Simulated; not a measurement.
Ne+, configuration [He] 2s2 2p5.

Method: scalar-relativistic Kohn-Sham, PBE, spin-polarised, spherical densities, finite nucleus; open shells are filled with parallel spins first; Fermi nuclear charge, rms radius 3.0055 fm; computed with a radial shooting solver on a logarithmic mesh with Libxc functionals.

Energy parts (eV):
| part | energy |
|---|---|
| total | -3488.665 |
| kinetic | 3488.692 |
| electron-nucleus | -8256.603 |
| Hartree | 1601.495 |
| exchange-correlation | -322.249 |

Orbitals (lengths in bohr, moments of r in powers of bohr; <r^-3> diverges for s and p1/2; r(90%) holds 90 % of the orbital's charge):
orbital  occ.  eigenvalue (eV)  r(90%)  <r^-3>     <r^4>
1s up       1        -853.7367   0.283       -  0.002961
1s down     1        -852.8563   0.282       -  0.002947
2s up       1         -56.5658    1.37       -     1.547
2s down     1         -54.5621    1.39       -     1.620
2p up       3         -33.2051    1.50   13.01     2.379
2p down     2         -31.1797    1.54   12.66     2.634

The highest occupied level is 2p down at -31.180 eV. Spin moment in Bohr magnetons: 1. For comparison, the ionisation energy in NIST's Atomic Spectra Database is 40.963 eV (measured). In exact Kohn-Sham theory the highest level is minus the ionisation energy, but local and semilocal functionals leave it too shallow, through self-interaction and a potential that decays too fast; potentials with the right tail come closer. The spin density at the nucleus is -0.0188 e/bohr^3 (1s -0.3937, 2s 0.3749).

Time and hardware: the run behind this took 0.07 s of wall time on one thread (processor not recorded).
